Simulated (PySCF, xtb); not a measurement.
C3H7B, SMILES C=CBC.

GFN2-xTB in xtb at its own geometry gives an orbital gap of 3.66 eV and a dipole moment of 0.58 D.

The structure is a stationary point at B3LYP-D3(BJ)/def2-SVP. This is a generated structure with no PubChem entry under its InChIKey; it may be hypothetical. The values are those of a single conformer.

Q: What does HF/def2-TZVP (PySCF) give? (The exact figures need the calculation; the answer reports its results.)

A: gap 12.30 eV (levels -10.41 and 1.89 eV), dipole 0.94 D.
